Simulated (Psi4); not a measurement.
Input for Psi4:
```
memory 2 GB

molecule {
0 2
  C    -0.19495187    0.15685852    1.40366555
  C    -0.00119422    0.08240982    0.04378401
  H    -0.29377985    1.10630927    1.89854694
  H    -0.25392347   -0.72596582    2.01373916
  C     0.07590634    1.21165371   -0.74090455
  H     0.22795896    1.14765059   -1.80292646
  H    -0.01487156    2.19324052   -0.31204544
  C     0.11066686   -1.26726994   -0.61376699
  H     0.60853566   -2.64187124    0.68580106
  H    -0.84735425   -1.54391310   -1.05326649
  H     0.85214687   -1.24829667   -1.40893108
}

set basis 6-31g
set reference uhf
set stability_analysis check
set scf_type pk

energy('scf')
print_variables()
```

### Question
Give the nuclear repulsion energy at the level HF/6-31G in Psi4 1.11.

### Answer
111.1077 Eh

### Question
Estimate the <S^2> that HF/6-31G returns for this input.

### Answer
0.971

### Question
What total energy does HF/6-31G give for the SCF solution that this input reaches?

### Answer
-4226.0701 eV

### Question
What is the computed number of basis functions (HF/6-31G)?

### Answer
50

One C–H bond of this 2-methylallyl radical is stretched to 1.8 times its length. The stability analysis gives a negative eigenvalue (-0.104), so the SCF converged on an unstable UHF solution and a lower one exists. The total energy and <S^2> belong to the unstable solution, since the input only checks stability and doesn't follow the instability.
